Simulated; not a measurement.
Results of a calculation; reference values are marked as such.
All-electron atom: Hs101+ in [He] 2s2 2p3. Code: a radial shooting solver on a logarithmic mesh with Libxc functionals. Model: scalar-relativistic Kohn-Sham, SCAN, spin-polarised, spherical densities, finite nucleus; open shells are filled with parallel spins first (spin-orbit coupling, left out, can overturn this in heavy ions); meta-GGA in the generalised Kohn-Sham scheme; Fermi nuclear charge, rms radius 5.97 fm (estimated from 0.836 A^(1/3) + 0.57 fm).

Normalised radial functions P(r) = r R(r), r in bohr:

r,1s up,1s down,2p up
0.00117,5.1282,5.1311,0.0970
0.001406,5.6117,5.6148,0.1284
0.00169,6.1076,6.1109,0.1697
0.002031,6.6050,6.6086,0.2239
0.002442,7.0891,7.0927,0.2949
0.002935,7.5402,7.5440,0.3874
0.003528,7.9340,7.9378,0.5071
0.00424,8.2413,8.2450,0.6607
0.005097,8.4290,8.4325,0.8559
0.006127,8.4624,8.4656,1.1007
0.007364,8.3086,8.3114,1.4025
0.008852,7.9419,7.9444,1.7666
0.01064,7.3523,7.3530,2.1934
0.01279,6.5491,6.5469,2.6767
0.01537,5.5693,5.5668,3.1962
0.01848,4.4801,4.4770,3.7173
0.02221,3.3706,3.3672,4.1872
0.0267,2.3405,2.3372,4.5365
0.03209,1.4765,1.4735,4.6889
0.03858,0.8294,0.8278,4.5784
0.04637,0.4054,0.4045,4.1741
0.05574,0.1676,0.1672,3.5036
0.067,0.0567,0.0566,2.6621
0.08053,0.0151,0.0150,1.7945
0.0968,0.0030,0.0030,1.0471
0.1164,0.0004,0.0004,0.5138
0.1399,0.0000,0.0000,0.2047

1s up: eigenvalue -188156 eV, 0 radial nodes, <r> = 0.0105 bohr, 90 % of the charge inside 0.0199 bohr. 1s down: eigenvalue -188041 eV, 0 radial nodes, <r> = 0.0105 bohr, 90 % of the charge inside 0.0198 bohr. 2p up: eigenvalue -39505 eV, 0 radial nodes, <r> = 0.0422 bohr, 90 % of the charge inside 0.0691 bohr.

Empty levels of this run are not shown, since the potential may be unsettled where no density lies.

The run behind this took 0.1 s (wall time) on one thread (processor not recorded).
